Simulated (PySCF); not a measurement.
## Ho(III) with different ligands

Computed with PySCF 2.14.0, PBE0, def2-SVP on the ligands, density fitting, scalar-relativistic core potentials, no spin-orbit coupling, vacuum. The metal has lcecp-1-SVP with ECP56. Each complex is relaxed within the symmetry of a template of the same shape. Distances are means of the shortest metal–ligand contacts, charges and spins Mulliken's; removal energies are rigid, with the ligand's formal charge and no counterpoise, so too large; for an anion taken off a cation in vacuum most of it is the attraction of opposite charges, and multiply charged cations can part far more cheaply with an electron moved from ligand to metal. lcecp potentials hold a fixed number of 4f electrons in the core, out of states, spins and gaps. Ligands: NC cyanide bound by N.

| complex | point group | M–first ligand (Å) | charge on M (e) | dipole (D) | removal of one first-named ligand (eV) | strongest infrared band, degenerate modes summed (cm⁻¹) | unstable modes (below −25 cm⁻¹) |
| --- | --- | --- | --- | --- | --- | --- | --- |
| Ho(CN)3 | D3h | 2.333 | 1.41 | 0.00 | 9.00 | 374 | 0 |

Task: Order these by the energy to remove one first-named ligand, lowest first.
A. Ho(NC)3
B. Ho(CH3)3
C. Ho(OH)3
D. Ho(SH)3
E. Ho(NH2)3

Result: A (9.10), D (9.21), B (9.55), E (10.75), C (11.33).

Task: What else do they give?

Result: 
| complex | point group | M–first ligand (Å) | charge on M (e) | dipole (D) | removal of one first-named ligand (eV) | strongest infrared band, degenerate modes summed (cm⁻¹) | unstable modes (below −25 cm⁻¹) |
| --- | --- | --- | --- | --- | --- | --- | --- |
| Ho(SH)3 | C3h | 2.564 | 0.82 | 0.03 | 9.21 | 316 | 0 |
| Ho(NC)3 | D3h | 2.185 | 1.38 | 0.00 | 9.10 | 2132 | 0 |
| Ho(CH3)3 | C3 | 2.353 | 1.08 | 4.14 | 9.55 | – | not given |
| Ho(NH2)3 | nearly D3h | 2.163 | 0.90 | 0.04 | 10.75 | – | not given |
| Ho(OH)3 | D3h | 2.035 | 1.06 | 0.00 | 11.33 | 377 | 0 |

Moved off a saddle point of the template and relaxed again: Ho(SH)3, Ho(CH3)3, Ho(NH2)3. One start shape was tried for each, so a minimum needn't be the lowest isomer.

Run times: 22 timed runs behind this (inputs of 7 to 13 atoms) took 0.6 s to 4.6 min of wall time each (median 23 s), on 2 threads of various Arm Neoverse and Intel Xeon processors. The hosts were shared, so the times are rough.
